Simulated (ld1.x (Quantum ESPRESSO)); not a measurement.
# Dy (Z = 66): RRKJ pseudisation with PBE, scalar-relativistic reference atom.

ld1.x (Quantum ESPRESSO) 7.5 was run on this input:

```
&input
   title='Dy', zed=66., rel=1, dft='PBE', iswitch=3,
   config='[Xe] 4f9 5d1 6s2 6p0',
   nld=4, rlderiv=3.85, eminld=-3.0, emaxld=5.0, deld=0.02
 /
 &inputp
   pseudotype=2, tm=.false., lloc=-1, rcloc=1.60,
   nlcc=.true., new_core_ps=.true., rcore=0.45,
   file_pseudopw='Dy.UPF', file_wfcaegen='ae.wfc', file_wfcncgen='nc.wfc', file_beta='beta', file_chi='chi'
 /
4
6S  1  0   2.00   0.00  2.40  2.40  0.0
6P  2  1   0.00   0.00  3.55  3.55  0.0
5D  3  2   1.00   0.00  3.45  3.45  0.0
4F  4  3   9.00   0.00  0.65  0.65  0.0
 &test
   configts(1)='4f9 5d1 6s2 6p0'
 /
```

Command:

```bash
ld1.x < Dy.in > Dy.out
```

Resulting log (shortened: banner, matrices, multipoles, cross overlaps and the repeated all-electron block are left out):

```
[... start of the log left out ...]
     s(4P/4P) =  1.000000  <r> =   0.5607  <r2> =    0.3576  r(max) =   0.5145
     s(3D/3D) =  1.000000  <r> =   0.2121  <r2> =    0.0528  r(max) =   0.1734
     s(5S/5S) =  1.000000  <r> =   1.2822  <r2> =    1.8500  r(max) =   1.1449
     s(5P/5P) =  1.000000  <r> =   1.5085  <r2> =    2.5892  r(max) =   1.2974
     s(4D/4D) =  1.000000  <r> =   0.6076  <r2> =    0.4283  r(max) =   0.5341
     s(4F/4F) =  1.000000  <r> =   0.8176  <r2> =    0.8841  r(max) =   0.5341
     s(5D/5D) =  1.000000  <r> =   2.8530  <r2> =   10.2080  r(max) =   1.9114
     s(6S/6S) =  1.000000  <r> =   3.8868  <r2> =   17.2014  r(max) =   3.3130
     s(6P/6P) =  1.000000  <r> =   5.5645  <r2> =   35.8670  r(max) =   4.4720

     ------------------------ End of All-electron run ------------------------

     --------------------- Generating NC pseudopotential ---------------------

      Generating local potential from pseudized AE potential:
      Matching radius rcloc =   1.6000

      Local pseudo, rcloc= 1.585 Estimated cut-off energy=     9.95 Ry

      Computing core charge for nlcc:

       r > 0.45 : true rho core
      Core charge pseudized with two Bessel functions
      Integrated core pseudo-charge :  29.26
     Message from routine compute phi:
     negative determinant

      ld=   0.650316 f2ae  0.485459 faenor  0.114321
           0        1266        1265   100.51884857996802

 %%%%%%%%%%%%%%%%%%%%%%%%%%%%%%%%%%%%%%%%%%%%%%%%%%%%%%%%%%%%%%%%%%%%%%%%%%%%%%
     Error in routine compute_chi (1):
     n is too large
 %%%%%%%%%%%%%%%%%%%%%%%%%%%%%%%%%%%%%%%%%%%%%%%%%%%%%%%%%%%%%%%%%%%%%%%%%%%%%%

     stopping ...
```

The run stopped because the Bessel-function wave could not be built (negative determinant in compute_phi), and the routine for χ then failed on it.

The run took about 0.17 s on one core of a shared server CPU.
